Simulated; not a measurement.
Program: an electronic-structure code.

The input (input.yaml):

```yaml
crystal:
  periodic: [false, false, false]
  atoms:
    - { symbol: Si, position_ang: [-0.02223, -0.09814, 0.101036] }
    - { symbol: O, position_ang: [0.101495, 0.007059, 1.798633] }
    - { symbol: H, position_ang: [-0.923565, 0.350228, 1.593889] }
    - { symbol: F, position_ang: [1.528047, 0.443242, -0.550158] }
    - { symbol: F, position_ang: [-1.242505, 1.070132, -0.28279] }
    - { symbol: F, position_ang: [-0.778819, -1.623548, -0.431471] }
basis:
  gaussian: { orbitals: def2-SVP }
hamiltonian:
  xc: blyp
md:
  timestep: 0.5
  n_steps: 25
  ensemble: nve
  temperature: 300.0
  initial_velocities: maxwell_boltzmann
  seed: 993416
  friction: 0.01
```

Launched with:

```bash
$ dft run input.yaml --threads 1 --pin off --max-ram 2048MiB --backend cpu --events-out ev --progress --plain --runs-dir out
```

Question: What does the program answer?

Answer: The program refused the input.

```
Error: invalid value for `md.friction`: only applies to ensemble: nvt_langevin or npt_langevin — drop it or switch ensemble
```

Timing: the BLYP/def2-SVP dynamics run behind this (6 atoms in its input) lasted 0.02 s of wall time on one thread of Arm Neoverse V1. The host was shared with other jobs. The program was a development build.
